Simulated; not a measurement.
Consider the redistribution: `BO[Si](C)(O)O` + `[SiH3]CBS` → `C[Si](O)(O)[SiH3]` + `BOCBS`.

Computed with an electronic-structure code on PBE0-D4/def2-TZVP structures; ΔE is electronic, products minus reactants. CCSD(T)/CBS adds triple-zeta CCSD(T) − MP2 to the extrapolated MP2 energy (def2 sets, frozen cores). DFT in def2-TZVPP. B3LYP here is the variant with VWN-RPA as its local correlation; programs differ in this. Each species was taken in one conformer, which may not be the lowest.

```tsv
level	ΔE (kJ/mol)	difference from CCSD(T)/CBS
PBE-D4	203.0	-32.0
r2SCAN-D4	229.1	-5.9
ωB97X-V	224.1	-10.9
ωB97M-V	235.5	0.5
B2PLYP	231.5	-3.5
PBE0	216.3	-18.7
B3LYP	221.0	-14.0
MP2/def2-TZVPP	247.8	12.8
MP2/def2-QZVPP	249.4	14.4
CCSD/CBS(def2)	237.9	2.9
CCSD(T)/CBS	235.0	0
```

Largest T1 diagnostic among the species: 0.015.

From PBE to PBE0 (25 % exact exchange), in def2-TZVPP and without D4, ΔE moves by +14.8 kJ/mol.

CCSD(T)/CBS has its own doubt, a few kJ/mol and more with outer-core shells, so smaller differences from it don't rank the levels.

Wall time of a run on species here: PBE0-D4/def2-TZVP vibrational analysis, 3.5 min. It ran on 2 threads of Arm Neoverse V1. Shared host; development build.
